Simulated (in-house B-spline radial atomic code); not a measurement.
Orbital energies and mean radii along the 38-electron series, configuration [Kr] 4d2. The effective charge is n√(-2ε), a non-relativistic measure. Computed with a radial B-spline atomic code at the basis-set limit: Dirac-Hartree-Fock, average of the configuration, finite nuclei.

```tsv
ion	Z	energy of 3d3/2 (Eh)	mean radius of 3d3/2 (bohr)	energy of 4d3/2 (Eh)	mean radius of 4d3/2 (bohr)	energy of 3p3/2 (Eh)	mean radius of 3p3/2 (bohr)	energy of 3d5/2 (Eh)	mean radius of 3d5/2 (bohr)	effective charge of 3d3/2
Th52+	90	-227.65	0.13632	-110.77	0.31039	-247.31	0.15772	-221.46	0.1413	64.013
Pa53+	91	-235.08	0.13434	-114.67	0.30541	-255.06	0.15554	-228.56	0.13937	65.05
U54+	92	-242.64	0.13242	-118.65	0.30059	-262.93	0.15342	-235.78	0.1375	66.088
Np55+	93	-250.33	0.13055	-122.7	0.2959	-270.93	0.15135	-243.1	0.13568	67.126
Pu56+	94	-258.14	0.12872	-126.82	0.29135	-279.06	0.14933	-250.54	0.1339	68.165
Am57+	95	-266.07	0.12694	-131	0.28693	-287.32	0.14736	-258.09	0.13216	69.205
Cm58+	96	-274.13	0.1252	-135.26	0.28264	-295.7	0.14544	-265.74	0.13047	70.245
Bk59+	97	-282.32	0.12351	-139.59	0.27846	-304.21	0.14355	-273.51	0.12882	71.286
Cf60+	98	-290.63	0.12185	-143.98	0.27439	-312.84	0.14172	-281.38	0.12722	72.328
Es61+	99	-299.07	0.12023	-148.45	0.27044	-321.61	0.13992	-289.37	0.12565	73.371
```

(1) How does the screening of 3d3/2 change?

Answers

(1) Z less the effective charge goes from 25.99 at Z = 90 to 25.63 at Z = 99; as the effective charge is taken from the energy by the non-relativistic formula, relativistic binding enters this too.

Timing: 10 timed runs behind this needed 0.43 to 1.1 s of wall time each (median 0.72 s), on one thread (processor not recorded).
